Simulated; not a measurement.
One start relaxed at several levels (unnamed code in def2-TZVP; the program runs unrestricted): [H8NSi3]+, multiplicity 3.

```xyz
12

Si    -1.6187     0.9457    -0.0679
N     -0.1767     0.0827    -0.0001
Si    -0.1153    -1.7481    -0.1260
Si     1.3864     0.9098     0.1537
H     -2.0883     1.3747    -1.3608
H     -2.3837     1.2363     1.1219
H      0.4268    -1.9687    -1.4218
H     -1.4927    -2.1115     0.0562
H      0.7596    -2.1124     1.0311
H      1.9154     0.6332     1.5322
H      1.0881     2.3566     0.0144
H      2.2991     0.4017    -0.9329
```
Charge +1, spin multiplicity 3.

Bonds are judged by distance (1.2 times the sum of covalent radii, 1.32 for bridging hydrogen, 1.5 where pieces are held stiffly; atoms across a flat four-ring of two O, N, S or halogen bridges, and doubly bridged s-block atoms, are not joined).

The multiplicity alone is fixed; the levels may sit in different spatial states.

```json
[
 {"level": "PBE", "first stationary point": "minimum", "lowering from it (kcal/mol)": "0.0", "final structure": "same bonds", "point group": "Cs", "N–Si bonds (Å)": "1.810 to 1.812", "Si–H bonds (Å)": "1.484 to 1.505", "lowest mode (cm⁻¹)": "49", "rough cost (core-s, shared machine)": "700"},
 {"level": "r2SCAN", "first stationary point": "minimum", "lowering from it (kcal/mol)": "0.0", "final structure": "same bonds", "point group": "Cs", "N–Si bonds (Å)": "1.806 to 1.807", "Si–H bonds (Å)": "1.473 to 1.491", "lowest mode (cm⁻¹)": "51", "rough cost (core-s, shared machine)": "1000"},
 {"level": "B3LYP (VWN5)", "first stationary point": "minimum", "lowering from it (kcal/mol)": "0.0", "final structure": "same bonds", "point group": "Cs", "N–Si bonds (Å)": "1.822 to 1.824", "Si–H bonds (Å)": "1.470 to 1.488", "lowest mode (cm⁻¹)": "53", "rough cost (core-s, shared machine)": "1000"},
 {"level": "PBE0", "first stationary point": "minimum", "lowering from it (kcal/mol)": "0.0", "final structure": "same bonds", "point group": "Cs", "N–Si bonds (Å)": "1.813 to 1.814", "Si–H bonds (Å)": "1.475 to 1.490", "lowest mode (cm⁻¹)": "52", "rough cost (core-s, shared machine)": "1000"}
]
```

PBE: At this level the state lies 54.7 kcal/mol above the end found at multiplicity 1.
PBE: At the end point <S²> = 2.00.
r2SCAN: At this level the state lies 53.4 kcal/mol above the end found at multiplicity 1.
r2SCAN, B3LYP (VWN5), PBE0: At the end point <S²> = 2.01.
B3LYP (VWN5): At this level the state lies 58.2 kcal/mol above the end found at multiplicity 1.
PBE0: At this level the state lies 57.2 kcal/mol above the end found at multiplicity 1.
